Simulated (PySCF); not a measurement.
Job file and geometry (Å, from GFN2-xTB) of an NMR shielding run on `[CH2]1[Ga]([Br])[O]CCC1`, C4H8BrGaO, PySCF, GIAO PBE0/pcSseg-1 NMR shielding, non-relativistic, gas phase; density fitting, a coarse starting grid and PySCF grid level 2 are the driver's defaults:

```
$ OMP_NUM_THREADS=1 python probes_run.py task.json out

{"job": {"kind": "nmr", "xc": "PBE0", "basis": "pcSseg-1"}, "charge": 0, "multiplicity": 1}
Br    -1.679667     3.053228     2.296638
Ga    -0.934419     1.315524     1.021215
C     -1.614254    -0.279497    -0.088071
C     -0.366582    -1.137987    -0.326155
C      0.821252    -0.328224    -0.864520
C      1.606366     0.385274     0.240418
O      0.832453     1.300059     0.985914
H     -2.397159    -0.846479     0.421726
H     -2.023919     0.082024    -1.035938
H     -0.066357    -1.622590     0.609009
H     -0.616910    -1.929363    -1.039639
H      1.512807    -0.990703    -1.388640
H      0.457872     0.422910    -1.574742
H      2.025249    -0.359157     0.929301
H      2.438854     0.942970    -0.208429
```

Problem. What does the program print?

Solution. 
```
coarse grid: 60424 points
cycle   1  E = -4730.0329171402  dE = -9.789e-01  |g| = 1.406e+00  |ddm| = 3.719e+00
cycle   2  E = -4729.4393743685  dE =  5.935e-01  |g| = 2.154e+00  |ddm| = 2.184e+00
cycle   3  E = -4730.1814979710  dE = -7.421e-01  |g| = 5.217e-01  |ddm| = 1.846e+00
cycle   4  E = -4730.2291420370  dE = -4.764e-02  |g| = 1.595e-01  |ddm| = 4.514e-01
cycle   5  E = -4730.2324805107  dE = -3.338e-03  |g| = 4.639e-02  |ddm| = 1.504e-01
cycle   6  E = -4730.2328160383  dE = -3.355e-04  |g| = 8.491e-03  |ddm| = 4.093e-02
cycle   7  E = -4730.2328297214  dE = -1.368e-05  |g| = 2.826e-03  |ddm| = 8.316e-03
cycle   8  E = -4730.2328315629  dE = -1.841e-06  |g| = 6.164e-04  |ddm| = 2.579e-03
final grid: 125384 points
cycle   9  E = -4730.2328938766  dE = -3.162e-08  |g| = 8.337e-04  |ddm| = 2.072e-03
cycle  10  E = -4730.2328937265  dE =  1.501e-07  |g| = 1.143e-03  |ddm| = 1.808e-03
cycle  11  E = -4730.2328940233  dE = -2.968e-07  |g| = 5.959e-05  |ddm| = 1.077e-03
cycle  12  E = -4730.2328940240  dE = -7.203e-10  |g| = 9.595e-06  |ddm| = 5.489e-05
converged SCF energy = -4730.2328940240

GIAO shielding tensors (ppm)
atom      isotropic    diamagn.    paramagn.     s11        s22        s33       span
  0 Br    2607.039    3125.153    -518.114   2212.926   2667.816   2940.376    727.449
  1 Ga    1350.064    2639.317   -1289.253   1217.728   1304.904   1527.560    309.831
  2 C      152.351     251.908     -99.557    128.190    159.349    169.515     41.326
  3 C      156.532     247.878     -91.346    150.090    155.561    163.947     13.857
  4 C      146.622     250.781    -104.159    133.286    148.207    158.374     25.088
  5 C      108.647     240.992    -132.345     79.898    100.037    146.005     66.108
  6 O      170.558     401.736    -231.177      1.206    220.086    290.382    289.176
  7 H       29.806      29.116       0.690     24.514     28.232     36.671     12.156
  8 H       29.834      30.012      -0.177     25.562     28.542     35.400      9.838
  9 H       29.812      31.441      -1.630     26.897     27.933     34.606      7.709
 10 H       29.342      30.199      -0.857     23.525     27.759     36.742     13.217
 11 H       29.926      30.665      -0.739     25.507     27.707     36.563     11.056
 12 H       30.203      31.869      -1.666     27.654     28.555     34.399      6.746
 13 H       27.088      29.180      -2.091     22.097     25.857     33.311     11.214
 14 H       26.983      28.108      -1.125     21.297     26.477     33.175     11.878
```

Relativistic effects, spin–orbit coupling among them, are left out; they matter for Br, Ga and for the light atoms bonded to it.

Size and cost of the density-fitted run: 207 basis functions, 72 s wall time on 1 thread of an Arm Neoverse V1, shared host; peak memory 1.1 GiB.
